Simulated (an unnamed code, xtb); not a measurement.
One start relaxed at several levels (xtb for GFN2-xTB, else the unnamed code in def2-TZVP; the unnamed code runs restricted): [H9Si4]+ (intended: bonds 9 H–Si, 3 Si–Si), torsions set: Si1-Si2-Si3-Si4 = 120 deg, Si2-Si3-Si4-H11 = 0 deg.

```xyz
13

Si    -2.1157     2.1615    -0.9819
Si    -0.1423     0.8911    -0.6540
Si     1.1029    -0.2073     1.0421
Si     1.3348    -2.5138     0.6124
H     -2.1576     2.7742    -2.3141
H     -2.1503     3.1807     0.0700
H     -3.2028     1.1902    -0.8122
H      0.4408     0.6468    -1.9845
H      2.3347     0.5988     1.1326
H      0.3193     0.1481     2.2401
H      0.6666    -2.8666    -0.6318
H      2.7784    -2.7574     0.5275
H      0.7915    -3.2463     1.7539
```
Charge +1, spin multiplicity 1.

Bonds are judged by distance (1.2 times the sum of covalent radii, 1.32 for bridging hydrogen, 1.5 where pieces are held stiffly; atoms across a flat four-ring of two O, N, S or halogen bridges, and doubly bridged s-block atoms, are not joined).

| level | first stationary point | lowering from it (kcal/mol) | final structure | point group | Si–Si bonds (Å) | Si–H bonds (Å) | lowest mode (cm⁻¹) | rough cost (core-s, shared machine) |
|---|---|---|---|---|---|---|---|---|
| GFN2-xTB | very flat minimum (lowest mode 11 cm⁻¹; its symmetry is not resolved) | 0.0 | same bonds | C1 | 2.367 to 2.379 | 1.459 to 1.477 | 11 | - |
| PBE | minimum | 0.0 | formed Si–H (bonds: 10 H–Si, 3 Si–Si) | C1 | 2.326 to 2.371 | 1.484 to 1.692 | 67 | 600 |
| PBE0 | minimum | 0.0 | formed Si–H (bonds: 10 H–Si, 3 Si–Si) | C1 | … | … | 68 | 1000 |

**Question.** Estimate the withheld PBE0 entries.

**Answer.** 
- PBE0, Si–Si bonds (Å): 2.316 to 2.361
- PBE0, Si–H bonds (Å): 1.475 to 1.681
